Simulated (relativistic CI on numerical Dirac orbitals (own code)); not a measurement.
**Calculated levels, Mt12+**

Calculated at this level of theory: Dirac-Coulomb-Breit CI, KLI orbitals optimised for each configuration, model QED (radiative potential, 1s self-energy scaled to tabulated hydrogen-like ionisation energies), unscaled Slater integrals (own radial code, finite nucleus).

Configurations in the expansion (outside the closed core [Xe] 4f14): 5d¹⁰5f¹¹6s²6p⁶, 5d¹⁰5f¹³6s²6p⁴, 5d¹⁰5f¹²6s²6p⁵, 5d¹⁰5f¹³6p⁶, 5d¹⁰5f¹³6s6p⁵, 5d¹⁰5f¹²6s6p⁶, 5d¹⁰5f¹²6s²6p⁴7s, 5d¹⁰5f¹¹6s6p⁶6d, 5d¹⁰5f¹⁰6s²6p⁶6d, 5d¹⁰5f¹²6s6p⁵7s, 5d⁹5f¹²6s²6p⁶, 5d¹⁰5f⁹6s²6p⁶7s², 5d¹⁰5f¹²6p⁶7s, 5d⁸5f¹³6s²6p⁶, 5d⁹5f¹³6s6p⁶. Levels of other configurations are missing.

| No. | Configuration | Term | J | E (eV) | % | Landé g | jj configuration (%) |
| --- | --- | --- | --- | --- | --- | --- | --- |
| 1 | 5f¹³6p⁴(1D) | ²G° | 9/2 | 0.0000 | 49 | 1.199 | 5f7/2^7 6p3/2^2 (99) |
| 2 | 5f¹³6p⁴(3P) | ⁴G° | 11/2 | 0.0880 | 71 | 1.218 | 5f7/2^7 6p3/2^2 (100) |
| 3 | 5f¹³6p⁴(3P) | ²D° | 3/2 | 0.7124 | 63 | 0.945 | 5f7/2^7 6p3/2^2 (99) |
| 4 | 5f¹³6p⁴(1D) | ²F° | 7/2 | 0.7430 | 46 | 1.199 | 5f7/2^7 6p3/2^2 (96) |
| 5 | 5f¹³6p⁴(1D) | ²D° | 5/2 | 1.5260 | 47 | 1.140 | 5f7/2^7 6p3/2^2 (98) |
| 6 | 5f¹³6p⁴(1S) | ²F° | 7/2 | 4.4460 | 71 | 1.128 | 5f7/2^7 6p3/2^2 (95) |
| 7 | 5f¹³6p⁴(1D) | ²F° | 5/2 | 4.9371 | 35 | 1.004 | 5f5/2^5 5f7/2^8 6p3/2^2 (100) |
| 8 | 5f¹³6p⁴(3P) | ⁴D° | 3/2 | 5.5105 | 50 | 0.953 | 5f5/2^5 5f7/2^8 6p3/2^2 (99) |
| 9 | 5f¹³6p⁴(3P) | ⁴D° | 1/2 | 5.7248 | 73 | 0.180 | 5f5/2^5 5f7/2^8 6p3/2^2 (99) |
| 10 | 5f¹³6p⁴(3P) | ²G° | 9/2 | 5.9546 | 40 | 1.072 | 5f5/2^5 5f7/2^8 6p3/2^2 (99) |
| 11 | 5f¹³6p⁴(1D) | ²G° | 7/2 | 6.3278 | 40 | 1.045 | 5f5/2^5 5f7/2^8 6p3/2^2 (91) |
| 12 | 5f¹³6p⁴(1S) | ²F° | 5/2 | 9.9135 | 70 | 0.870 | 5f5/2^5 5f7/2^8 6p3/2^2 (98) |
| 13 | 5f¹²(3H)6p⁵ | ⁴H° | 13/2 | 19.9264 | 69 | 1.182 | 5f7/2^6 6p3/2^3 (97) |
| 14 | 5f¹²(3H)6p⁵ | ⁴I° | 15/2 | 20.2090 | 97 | 1.194 | 5f7/2^6 6p3/2^3 (96) |
| 15 | 5f¹²(3H)6p⁵ | ⁴G° | 11/2 | 20.2197 | 47 | 1.174 | 5f7/2^6 6p3/2^3 (94) |
| 16 | 5f¹²(1G)6p⁵ | ²G° | 9/2 | 20.4304 | 53 | 1.139 | 5f7/2^6 6p3/2^3 (98) |
| 17 | 5f¹²(3F)6p⁵ | ⁴G° | 11/2 | 20.9024 | 54 | 1.183 | 5f7/2^6 6p3/2^3 (97) |
| 18 | 5f¹²(3F)6p⁵ | ²D° | 5/2 | 21.1446 | 46 | 1.090 | 5f7/2^6 6p3/2^3 (98) |
| 19 | 5f¹²(3F)6p⁵ | ²F° | 7/2 | 21.7107 | 37 | 1.152 | 5f7/2^6 6p3/2^3 (96) |
| 20 | 5f¹²(1D)6p⁵ | ²P° | 1/2 | 22.6917 | 55 | 0.806 | 5f7/2^6 6p3/2^3 (96) |
| 21 | 5f¹²(3H)6p⁵ | ²G° | 9/2 | 22.8841 | 60 | 1.120 | 5f7/2^6 6p3/2^3 (94) |
| 22 | 5f¹²(1D)6p⁵ | ²F° | 7/2 | 23.5004 | 58 | 1.153 | 5f7/2^6 6p3/2^3 (92) |
| 23 | 5f¹²(1D)6p⁵ | ²D° | 3/2 | 23.5889 | 32 | 1.075 | 5f7/2^6 6p3/2^3 (90) |
| 24 | 5f¹²(3H)6p⁵ | ⁴H° | 11/2 | 24.5434 | 54 | 1.102 | 5f5/2^5 5f7/2^7 6p3/2^3 (98) |
| 25 | 5f¹²(1D)6p⁵ | ²D° | 5/2 | 24.5767 | 50 | 1.099 | 5f7/2^6 6p3/2^3 (86) |
| 26 | 5f¹²(3H)6p⁵ | ⁴G° | 9/2 | 24.6302 | 48 | 1.071 | 5f5/2^5 5f7/2^7 6p3/2^3 (99) |
| 27 | 5f¹²(3H)6p⁵ | ⁴I° | 13/2 | 25.5978 | 65 | 1.095 | 5f5/2^5 5f7/2^7 6p3/2^3 (97) |
| 28 | 5f¹²(3F)6p⁵ | ⁴D° | 3/2 | 25.7835 | 51 | 0.997 | 5f5/2^5 5f7/2^7 6p3/2^3 (98) |
| 29 | 5f¹²(3H)6p⁵ | ²G° | 7/2 | 25.8159 | 43 | 0.993 | 5f5/2^5 5f7/2^7 6p3/2^3 (98) |
| 30 | 5f¹²(3F)6p⁵ | ⁴F° | 9/2 | 25.9455 | 28 | 1.108 | 5f5/2^5 5f7/2^7 6p3/2^3 (95) |
| 31 | 5f¹²(3H)6p⁵ | ⁴G° | 7/2 | 25.9566 | 28 | 1.076 | 5f5/2^5 5f7/2^7 6p3/2^3 (95) |
| 32 | 5f¹²(3F)6p⁵ | ⁴D° | 5/2 | 26.1286 | 41 | 1.062 | 5f5/2^5 5f7/2^7 6p3/2^3 (97) |
| 33 | 5f¹²(1G)6p⁵ | ²F° | 5/2 | 26.4244 | 27 | 1.053 | 5f5/2^5 5f7/2^7 6p3/2^3 (91) |
| 34 | 5f¹²(1G)6p⁵ | ²H° | 11/2 | 26.5089 | 50 | 1.094 | 5f5/2^5 5f7/2^7 6p3/2^3 (95) |
| 35 | 5f¹²(3F)6p⁵ | ⁴G° | 9/2 | 26.5143 | 45 | 1.081 | 5f5/2^5 5f7/2^7 6p3/2^3 (95) |
| 36 | 5f¹²(3P)6p⁵ | ²S° | 1/2 | 27.3595 | 44 | 1.377 | 5f5/2^5 5f7/2^7 6p3/2^3 (95) |
| 37 | 5f¹²(3F)6p⁵ | ⁴F° | 7/2 | 27.5990 | 34 | 1.107 | 5f5/2^5 5f7/2^7 6p3/2^3 (94) |
| 38 | 5f¹²(3P)6p⁵ | ⁴S° | 3/2 | 27.8956 | 39 | 1.558 | 5f5/2^5 5f7/2^7 6p3/2^3 (51) |
| 39 | 5f¹²(3P)6p⁵ | ²P° | 3/2 | 28.1569 | 39 | 1.248 | 5f7/2^6 6p3/2^3 (53) |
| 40 | 5f¹²(1I)6p⁵ | ²I° | 13/2 | 28.2059 | 71 | 1.050 | 5f5/2^5 5f7/2^7 6p3/2^3 (99) |
| 41 | 5f¹²(1I)6p⁵ | ²I° | 11/2 | 28.4070 | 63 | 0.985 | 5f5/2^5 5f7/2^7 6p3/2^3 (93) |
| 42 | 5f¹²(3F)6p⁵ | ²G° | 7/2 | 28.6167 | 40 | 1.118 | 5f5/2^5 5f7/2^7 6p3/2^3 (83) |
| 43 | 5f¹²(3F)6p⁵ | ²F° | 5/2 | 29.5948 | 36 | 1.059 | 5f5/2^5 5f7/2^7 6p3/2^3 (85) |
| 44 | 5f¹²(3H)6p⁵ | ⁴H° | 7/2 | 30.1031 | 35 | 0.933 | 5f5/2^4 5f7/2^8 6p3/2^3 (87) |
| 45 | 5f¹²(3P)6p⁵ | ⁴D° | 5/2 | 30.3230 | 52 | 1.421 | 5f5/2^5 5f7/2^7 6p3/2^3 (99) |

Energies count from the lowest computed level; ° marks odd parity. Percentages are summed over parent terms; the parents shown are those of the largest component, closed shells are left out there. Filled j subshells are mostly left out of the jj labels.

The mean weight of the leading LS term, summed over parents, in these 45 levels is 50 %, and that of the leading jj configuration (from the same eigenvectors) 93 %, so jj coupling describes them better and the LS labels are nominal.

At this charge transitions that keep the count of f electrons are usually good to a few per cent. Levels and lines within the n = 5 or 6 shells can be off by up to 10 % or somewhat more, and those that change n by about 2 %, since core polarisation is missing. Levels that differ in their count of f electrons can be misplaced by several ten thousand cm⁻¹, since the correlation energy of f electrons is missing or only estimated; rates across such gaps can be off by orders of magnitude. The computed lowest level isn't the tabulated ground level, which NIST ASD gives as 5f11 4I°15/2; for such ions that label comes from theory and may be the wrong one.

LS names give the leading component of a level, which can be under half, so a name can repeat, a term be missing and a line seem to break the LS rules.

Cost: the run behind this took 5.7 s of wall time on one thread (processor not recorded).
